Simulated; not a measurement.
Cost and result up the ladder for fac-MoBr3(py)3 (C15H15Br3MoN3) (37 atoms). Total charge 0; quartet. Geometry: PBE-D4/def2-SVP.

```xyz
37

Br    0.984    1.347   -3.425
Br    2.813    2.577   -0.419
Br    3.329   -0.920   -1.617
C     2.866   -0.054    1.615
C     3.116   -0.440    2.935
C     2.057   -0.883    3.740
C     0.772   -0.927    3.178
C     0.602   -0.527    1.850
C    -1.023   -1.083   -2.219
C    -1.861   -2.174   -2.463
C    -1.573   -3.410   -1.865
C    -0.434   -3.503   -1.049
C     0.360   -2.372   -0.852
C    -0.455    3.105   -0.819
C    -1.573    3.919   -0.618
C    -2.762    3.356   -0.133
C    -2.781    1.979    0.129
C    -1.621    1.232   -0.095
Mo    1.365    0.576   -1.042
N     1.619   -0.090    1.070
N     0.069   -1.166   -1.411
N    -0.463    1.771   -0.550
H     3.667    0.299    0.952
H     4.145   -0.388    3.319
H     2.228   -1.190    4.783
H    -0.099   -1.268    3.756
H    -0.393   -0.560    1.387
H    -1.184   -0.105   -2.699
H    -2.725   -2.047   -3.131
H    -2.214   -4.287   -2.042
H    -0.146   -4.451   -0.573
H     1.285   -2.413   -0.258
H     0.498    3.510   -1.189
H    -1.499    4.991   -0.850
H    -3.657    3.975    0.032
H    -3.685    1.474    0.498
H    -1.626    0.146    0.076
```

The program on 4 threads of AMD EPYC 7R13 on a shared host and a share (37 GiB) of an NVIDIA H100 80GB HBM3. Times are rough, and most runs start from the orbitals of an earlier one. CAM-B3LYP-D4/def2-TZVP serves as the yardstick here, not as an exact answer. Differences are given only for rows in sets of like size (and for xTB, whose basis is part of the method), since another set adds its own error. Binding counts from free atoms at the same level (Br doublet, C triplet, Mo septet, N quartet, H doublet; other spins of the atoms weren't run), without zero-point energy or a counterpoise term.

In the def2 sets Mo takes a core potential; there is no spin–orbit coupling. Single mean-field runs in def2-SVP, def2-TZVP are fitted with def2-universal-jkfit. No other spin state of charge 0 was run. Another isomer (quartet) lies 0.52 eV lower at PBE0-D4/def2-TZVP; other spin states weren't run for this one.

Run but left out: HF/STO-3G, MP2/def2-SVP (⟨S²⟩ 5.30 to 6.74, where a pure state has 3.75).

| level | functions | binding energy per atom (eV) | difference from CAM-B3LYP-D4/def2-TZVP (eV) |
| --- | --- | --- | --- |
| PBE-D4/def2-SVP | 454 | 5.02 | – |
| PBE0-D4/def2-TZVP | 832 | 4.81 | 0.05 |
| r2SCAN-D4/def2-TZVP | 832 | 4.77 | 0.01 |
| PBE-D4/def2-TZVP (with forces) | 832 | 4.94 | 0.19 |
| CAM-B3LYP-D4/def2-TZVP | 832 | 4.75 | 0.00 |
| PBE0-D4/def2-SVP | 454 | 4.88 | – |

Task: Estimate how long each takes.

Result: PBE-D4/def2-SVP 6.5 s; PBE0-D4/def2-SVP 8 s; PBE-D4/def2-TZVP (with forces) 8.5 s; PBE0-D4/def2-TZVP 12 s; r2SCAN-D4/def2-TZVP 12 s; CAM-B3LYP-D4/def2-TZVP 13 s. On shared hardware such times vary by a factor of up to 3.
